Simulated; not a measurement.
Calculated with an electronic-structure code (gas phase, PBE0-D4/def2-TZVP geometries, no zero-point term in ΔE). CCSD(T)/CBS is the MP2 limit (def2-TZVPP, def2-QZVPP) plus CCSD(T) − MP2 in def2-TZVPP, frozen cores. This one scheme is used for every species. One conformer a species, not always the lowest.

Reaction (formal hydrolysis of the Si–F bond): `C[SiH2]N[SiH2]F` + H₂O → `C[SiH2]N[SiH2]O` + H–F

```json
{"level": "MP2/def2-TZVPP", "ΔE (kJ/mol)": "45.2"}
{"level": "MP2/def2-QZVPP", "ΔE (kJ/mol)": "46.5"}
```

Task: What does CCSD(T)/CBS give? (Estimate.)

Result: The calculation gave: +48.2 kJ/mol. The listed levels differ from it by -3.0, -1.7 kJ/mol.

Largest T1 diagnostic among the species: 0.011.

In def2-TZVPP, CCSD(T) changes the Hartree–Fock value by −7.7 kJ/mol (the triples alone add −1.2 kJ/mol) and MP2 changes it by −9.2 kJ/mol. The D4 term adds −3.2 kJ/mol with B3LYP and −1.8 kJ/mol with PBE0; it sums over pairs of atoms, weighted by their polarisabilities, and B3LYP, whose exchange is more repulsive, gets the larger term.

B3LYP here is the variant with VWN-RPA as its local correlation; programs differ in this.

CCSD(T)/CBS has its own doubt, a few kJ/mol and more with outer-core shells, so smaller differences from it don't rank the levels.

Wall times of runs on species here (2 to 14 atoms): CCSD(T)/def2-QZVPP single point (2 runs), 0.75 to 1.4 s each on 2 threads; PBE0-D4/def2-TZVP relaxation (4 runs), 0.76 to 38 s each on 2 to 4 threads, plus one NVIDIA H100 GPU for one of the runs. They ran on AMD EPYC 7R13 or Intel Xeon Platinum 8581C (where recorded). Some hosts and some GPUs were shared, so the times are rough. The program was a development build.
